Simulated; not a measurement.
## Strength of the B–H bond: BH(CH3)(GeH3) → B(CH3)(GeH3) + H

Species: BH(CH3)(GeH3), singlet; B(CH3)(GeH3), doublet; H atom, doublet. 

Shapes, held fixed at every level: PBE0-D4/def2-TZVP. Programs: an electronic-structure code. The zero-point and thermal change to 298 K, harmonic and unscaled (PBE0-D4/def2-TZVP), is -21.2 kJ/mol.

```
                level                   kind  ΔH(298 K) (kJ/mol)  less CCSD(T)/def2-TZVPP core time (sum over the molecules)
     SPW92/def2-TZVPP                    LDA              +442.9                    +24.4                              6.7 s
  B3LYP-D4/def2-TZVPP          global hybrid              +417.6                     -0.9                               18 s
  BHLYP-D4/def2-TZVPP          global hybrid              +416.9                     -1.6                               14 s
   PBE0-D4/def2-TZVPP          global hybrid              +404.4                    -14.1                               13 s
r2SCAN0-D4/def2-TZVPP          global hybrid              +402.9                    -15.6                               23 s
     CCSD(T)/def2-SVP  coupled cluster or CI              +407.1                    -11.4                               24 s
   CCSD(T)/def2-TZVPP  coupled cluster or CI              +418.5                      0.0                            6.8 min
```

The highest level, CCSD(T)/def2-TZVPP, gives ΔH(298 K) = +418.5 kJ/mol; the levels span +402.9 to +442.9. The column of differences is taken from that level and isn't an error. No measured value is set beside it here. Open shells run unrestricted. Relativity is left out for Ge. Outer-core shells of Ge are correlated in most correlated rows, in sets that cover them unevenly. Core time is wall time times threads, on shared x86 and Arm servers, and rough.

Timing: 23 timed runs behind this (inputs of 2 to 10 atoms) took 0.55 s to 2.3 min of wall time each (median 2.4 s), on 2 to 4 threads of AMD EPYC 7R13 or AMD EPYC 9R45 (where recorded). For example: BHLYP-D4/def2-TZVPP single point (3 runs, 5 to 10 atoms), 1.6 to 4 s each; PBE0-D4/def2-TZVP vibrational analysis (2 runs, 9 to 10 atoms), 32 s to 2.3 min each. This isn't a like-for-like benchmark. Some hosts were shared with other jobs. The program was a development build.
